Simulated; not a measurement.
MoO octamethylporphyrin (C₂₈H₂₈MoN₄O): single points at one geometry.

```yaml
crystal:
  periodic: [false, false, false]
  atoms:
    - {symbol: C, position_ang: [-2.668505, 4.991843, 0.019705]}
    - {symbol: C, position_ang: [-1.516745, 4.038369, 0.034212]}
    - {symbol: C, position_ang: [-0.163519, 4.316135, -0.051051]}
    - {symbol: C, position_ang: [0.513948, 5.641760, -0.189915]}
    - {symbol: C, position_ang: [0.526851, 3.039798, 0.016403]}
    - {symbol: C, position_ang: [1.910974, 2.877237, 0.006754]}
    - {symbol: C, position_ang: [2.592766, 1.652574, 0.044489]}
    - {symbol: N, position_ang: [1.995446, 0.404978, 0.099953]}
    - {symbol: C, position_ang: [3.030143, -0.514152, 0.053970]}
    - {symbol: C, position_ang: [2.877625, -1.907707, 0.015642]}
    - {symbol: C, position_ang: [1.666216, -2.596617, 0.018396]}
    - {symbol: N, position_ang: [0.424488, -1.995825, 0.136327]}
    - {symbol: C, position_ang: [-0.503528, -3.024683, 0.123368]}
    - {symbol: C, position_ang: [-1.892799, -2.863273, 0.097434]}
    - {symbol: C, position_ang: [-2.599801, -1.653698, 0.060117]}
    - {symbol: N, position_ang: [-2.012324, -0.405500, 0.138468]}
    - {symbol: C, position_ang: [-3.038858, 0.515628, 0.051667]}
    - {symbol: C, position_ang: [-2.856800, 1.904432, 0.089197]}
    - {symbol: C, position_ang: [-1.638610, 2.591286, 0.121180]}
    - {symbol: N, position_ang: [-0.383412, 2.003365, 0.131761]}
    - {symbol: C, position_ang: [-4.311320, -0.162116, -0.078976]}
    - {symbol: C, position_ang: [-5.637497, 0.521213, -0.185951]}
    - {symbol: C, position_ang: [-4.035655, -1.525142, -0.072686]}
    - {symbol: C, position_ang: [-4.992144, -2.671639, -0.161476]}
    - {symbol: C, position_ang: [0.170502, -4.310473, 0.030436]}
    - {symbol: C, position_ang: [-0.521422, -5.635776, 0.006633]}
    - {symbol: C, position_ang: [1.525561, -4.040450, -0.054811]}
    - {symbol: C, position_ang: [2.664992, -4.999363, -0.188720]}
    - {symbol: C, position_ang: [4.309690, 0.164139, -0.007721]}
    - {symbol: C, position_ang: [5.637179, -0.520455, -0.085733]}
    - {symbol: C, position_ang: [4.035178, 1.523560, -0.015514]}
    - {symbol: C, position_ang: [4.992773, 2.669351, -0.099617]}
    - {symbol: H, position_ang: [-2.328365, 6.041757, -0.064469]}
    - {symbol: H, position_ang: [-3.354248, 4.796376, -0.832073]}
    - {symbol: H, position_ang: [-3.276773, 4.911669, 0.945384]}
    - {symbol: H, position_ang: [1.232763, 5.823219, 0.637012]}
    - {symbol: H, position_ang: [1.091600, 5.708294, -1.136299]}
    - {symbol: H, position_ang: [-0.213698, 6.475742, -0.185478]}
    - {symbol: H, position_ang: [2.523907, 3.787718, -0.042736]}
    - {symbol: H, position_ang: [3.796771, -2.508027, -0.030583]}
    - {symbol: H, position_ang: [-2.491209, -3.783781, 0.043355]}
    - {symbol: H, position_ang: [-3.765135, 2.521414, 0.039503]}
    - {symbol: H, position_ang: [-6.471876, -0.206236, -0.201171]}
    - {symbol: H, position_ang: [-5.814692, 1.210109, 0.666776]}
    - {symbol: H, position_ang: [-5.712714, 1.131255, -1.111803]}
    - {symbol: H, position_ang: [-6.037671, -2.324053, -0.267561]}
    - {symbol: H, position_ang: [-4.770593, -3.326276, -1.030920]}
    - {symbol: H, position_ang: [-4.947049, -3.314340, 0.743401]}
    - {symbol: H, position_ang: [0.201056, -6.472955, -0.042903]}
    - {symbol: H, position_ang: [-1.199302, -5.730383, -0.868806]}
    - {symbol: H, position_ang: [-1.145332, -5.787660, 0.912533]}
    - {symbol: H, position_ang: [3.272329, -4.788778, -1.094288]}
    - {symbol: H, position_ang: [3.354658, -4.939494, 0.680498]}
    - {symbol: H, position_ang: [2.312793, -6.046385, -0.260498]}
    - {symbol: H, position_ang: [5.732948, -1.128257, -1.010718]}
    - {symbol: H, position_ang: [5.793732, -1.211144, 0.769396]}
    - {symbol: H, position_ang: [6.471774, 0.206615, -0.081298]}
    - {symbol: H, position_ang: [4.897095, 3.349180, 0.773399]}
    - {symbol: H, position_ang: [6.042951, 2.321532, -0.135164]}
    - {symbol: H, position_ang: [4.817458, 3.285927, -1.006626]}
    - {symbol: Mo, position_ang: [-0.022470, -0.005509, 0.722923]}
    - {symbol: O, position_ang: [-0.134998, -0.034126, 2.396371]}
basis:
  gaussian: {orbitals: def2-SVP, fitting: {mean_field: def2-universal-jkfit}, initial_orbitals: start.molden}
hamiltonian: {xc: pbe, dispersion: d4}
scf: {omitted_lower_state_checks: [starts]}
output: {forces: true, orbitals: {seedname: orbitals}}
```

The file start.molden holds the orbitals of an earlier run on this structure, at another level or in another basis.

```sh
$ dft run in.yaml --threads 2 --pin off --events-out ev --progress --plain --max-ram 22528MiB --backend cuda --devices 0, --max-vram 18GiB
```

Shortened log:

```
Functional definition: PBE
3244 factors; integrals over basis functions are off by at most 2.4e-1 eV
mean field evaluation 1: about -39288.7494 eV, gradient 1.6e1 eV
mean field evaluation 2: about -39289.2930 eV, gradient 7.4e-1 eV
mean field evaluation 4: about -39289.2951 eV, gradient 1.3e0 eV
mean field evaluation 8: about -39289.3028 eV, gradient 1.1e-5 eV
mean field -39289.30275733 eV, -1443.8552450861 hartree, gradient 2.0e-5 eV, S^2 0.000000; 0 other end points of the search recorded, 0 dependent functions left out
reference -39289.30285707 eV, -1443.8552487515 hartree; 123, 123 occupied and 510, 510 virtual orbitals, 3244 factors
Total energy: -39292.16159978 eV, -1443.9603056081 hartree
Atom 0 at    -2.668505     4.991843     0.019705 Å, force    -0.002128     0.001603    -0.000272 eV/Å
Atom 1 at    -1.516745     4.038369     0.034212 Å, force    -0.008171    -0.005687     0.006161 eV/Å
Atom 2 at    -0.163519     4.316135    -0.051051 Å, force     0.010687    -0.002175    -0.003425 eV/Å
Atom 3 at     0.513948     5.641760    -0.189915 Å, force     0.000385     0.003215     0.000151 eV/Å
Atom 4 at     0.526851     3.039798     0.016403 Å, force    -0.010164     0.002058    -0.000442 eV/Å
Atom 5 at     1.910974     2.877237     0.006754 Å, force     0.006004    -0.000470     0.004265 eV/Å
Atom 6 at     2.592766     1.652574     0.044489 Å, force    -0.001466    -0.002998    -0.003012 eV/Å
Atom 7 at     1.995446     0.404978     0.099953 Å, force     0.007059    -0.002484     0.003213 eV/Å
Atom 8 at     3.030143    -0.514152     0.053970 Å, force    -0.000188     0.005913    -0.008766 eV/Å
Atom 9 at     2.877625    -1.907707     0.015642 Å, force     0.001362     0.003731     0.006293 eV/Å
Atom 10 at     1.666216    -2.596617     0.018396 Å, force    -0.009958    -0.008735     0.014567 eV/Å
Atom 11 at     0.424488    -1.995825     0.136327 Å, force     0.000416    -0.011340    -0.006143 eV/Å
Atom 12 at    -0.503528    -3.024683     0.123368 Å, force     0.011114    -0.002414    -0.009279 eV/Å
Atom 13 at    -1.892799    -2.863273     0.097434 Å, force    -0.005585    -0.004323    -0.007993 eV/Å
Atom 14 at    -2.599801    -1.653698     0.060117 Å, force     0.010890     0.007339     0.008401 eV/Å
Atom 15 at    -2.012324    -0.405500     0.138468 Å, force    -0.008662    -0.003028    -0.008186 eV/Å
Atom 16 at    -3.038858     0.515628     0.051667 Å, force     0.011770    -0.004013     0.006196 eV/Å
Atom 17 at    -2.856800     1.904432     0.089197 Å, force    -0.001157    -0.000908     0.007676 eV/Å
Atom 18 at    -1.638610     2.591286     0.121180 Å, force     0.010204     0.008577    -0.006103 eV/Å
Atom 19 at    -0.383412     2.003365     0.131761 Å, force    -0.009026     0.007022    -0.001350 eV/Å
Atom 20 at    -4.311320    -0.162116    -0.078976 Å, force    -0.002536     0.000673    -0.005534 eV/Å
Atom 21 at    -5.637497     0.521213    -0.185951 Å, force    -0.008366     0.004369    -0.001895 eV/Å
Atom 22 at    -4.035655    -1.525142    -0.072686 Å, force    -0.004138     0.000509     0.001830 eV/Å
Atom 23 at    -4.992144    -2.671639    -0.161476 Å, force    -0.000824    -0.001060     0.002195 eV/Å
Atom 24 at     0.170502    -4.310473     0.030436 Å, force    -0.006194     0.004248    -0.004700 eV/Å
Atom 25 at    -0.521422    -5.635776     0.006633 Å, force    -0.003675    -0.006484    -0.000139 eV/Å
Atom 26 at     1.525561    -4.040450    -0.054811 Å, force     0.006299     0.008073     0.003945 eV/Å
Atom 27 at     2.664992    -4.999363    -0.188720 Å, force     0.007560    -0.006246     0.000917 eV/Å
Atom 28 at     4.309690     0.164139    -0.007721 Å, force    -0.002106    -0.007860    -0.001021 eV/Å
Atom 29 at     5.637179    -0.520455    -0.085733 Å, force     0.003235    -0.000253    -0.000160 eV/Å
Atom 30 at     4.035178     1.523560    -0.015514 Å, force    -0.003562     0.004393     0.006463 eV/Å
Atom 31 at     4.992773     2.669351    -0.099617 Å, force     0.001196     0.000613     0.000664 eV/Å
Atom 32 at    -2.328365     6.041757    -0.064469 Å, force     0.001060    -0.000442     0.001041 eV/Å
Atom 33 at    -3.354248     4.796376    -0.832073 Å, force     0.002263     0.000142    -0.000552 eV/Å
Atom 34 at    -3.276773     4.911669     0.945384 Å, force     0.001172    -0.001202    -0.002331 eV/Å
Atom 35 at     1.232763     5.823219     0.637012 Å, force    -0.002107    -0.000703     0.000925 eV/Å
Atom 36 at     1.091600     5.708294    -1.136299 Å, force    -0.000290    -0.000895     0.002192 eV/Å
Atom 37 at    -0.213698     6.475742    -0.185478 Å, force    -0.001010    -0.000428    -0.000336 eV/Å
Atom 38 at     2.523907     3.787718    -0.042736 Å, force    -0.002587    -0.003227     0.000070 eV/Å
Atom 39 at     3.796771    -2.508027    -0.030583 Å, force    -0.004862     0.003284    -0.005750 eV/Å
Atom 40 at    -2.491209    -3.783781     0.043355 Å, force     0.000320     0.004311     0.005788 eV/Å
Atom 41 at    -3.765135     2.521414     0.039503 Å, force     0.000653    -0.004012    -0.006329 eV/Å
Atom 42 at    -6.471876    -0.206236    -0.201171 Å, force     0.003939     0.001529    -0.001620 eV/Å
Atom 43 at    -5.814692     1.210109     0.666776 Å, force     0.000272    -0.005879    -0.000225 eV/Å
Atom 44 at    -5.712714     1.131255    -1.111803 Å, force     0.003023    -0.002235     0.008494 eV/Å
Atom 45 at    -6.037671    -2.324053    -0.267561 Å, force    -0.000835     0.001473     0.001361 eV/Å
Atom 46 at    -4.770593    -3.326276    -1.030920 Å, force    -0.001027     0.001134    -0.001382 eV/Å
Atom 47 at    -4.947049    -3.314340     0.743401 Å, force     0.001003     0.000046    -0.002077 eV/Å
Atom 48 at     0.201056    -6.472955    -0.042903 Å, force    -0.000210     0.003178    -0.001424 eV/Å
Atom 49 at    -1.199302    -5.730383    -0.868806 Å, force     0.002868     0.002237     0.006081 eV/Å
Atom 50 at    -1.145332    -5.787660     0.912533 Å, force     0.004107     0.000767    -0.001526 eV/Å
Atom 51 at     3.272329    -4.788778    -1.094288 Å, force    -0.005763    -0.002969     0.003932 eV/Å
Atom 52 at     3.354658    -4.939494     0.680498 Å, force    -0.004540     0.001962    -0.008513 eV/Å
Atom 53 at     2.312793    -6.046385    -0.260498 Å, force     0.000892     0.005214     0.003677 eV/Å
Atom 54 at     5.732948    -1.128257    -1.010718 Å, force    -0.001732    -0.000307     0.001449 eV/Å
Atom 55 at     5.793732    -1.211144     0.769396 Å, force    -0.000145     0.001271     0.001069 eV/Å
Atom 56 at     6.471774     0.206615    -0.081298 Å, force    -0.000838     0.001274    -0.000644 eV/Å
Atom 57 at     4.897095     3.349180     0.773399 Å, force    -0.001521    -0.000772    -0.001417 eV/Å
Atom 58 at     6.042951     2.321532    -0.135164 Å, force     0.001167    -0.001313     0.001538 eV/Å
Atom 59 at     4.817458     3.285927    -1.006626 Å, force     0.000606    -0.000867    -0.001709 eV/Å
Atom 60 at    -0.022470    -0.005509     0.722923 Å, force     0.002130     0.004601    -0.000517 eV/Å
Atom 61 at    -0.134998    -0.034126     2.396371 Å, force     0.001718     0.000969    -0.005779 eV/Å
Dipole moment:     0.023052     0.005492    -0.552090 e Å
Checks for a lower state left out: starts
```

Run time 7.5 s (2 threads of AMD EPYC 7R13 on a shared host and a share (18 GiB) of an NVIDIA H100 80GB HBM3).

As the first input, with `hamiltonian: {xc: {text: "exchange = 0.90*pbe_x + 0.10*exact_x\ncorrelation = pbe_c"}}`, `output: {orbitals: {seedname: orbitals}}` (abridged; 6 s):

```
Functional definition: unnamed
mean field -39289.77386143 eV, -1443.8725578424 hartree, gradient 1.8e-5 eV, S^2 0.000000
Total energy: -39289.77395342 eV, -1443.8725612229 hartree
Checks for a lower state left out: starts
```

First input, but with `hamiltonian: {xc: {name: B97M-V}}`, `output: {orbitals: {seedname: orbitals}}` (abridged; 11 s):

```
Functional definition: B97M-V
mean field -39334.74365584 eV, -1445.5251673054 hartree, gradient 2.8e-5 eV, S^2 0.000000
Total energy: -39334.74380665 eV, -1445.5251728475 hartree
Checks for a lower state left out: starts
```

Geometry: PBE-D4/def2-SVP.

In the def2 sets Mo takes a core potential; there is no spin–orbit coupling. Single mean-field runs in def2-SVP are fitted with def2-universal-jkfit.
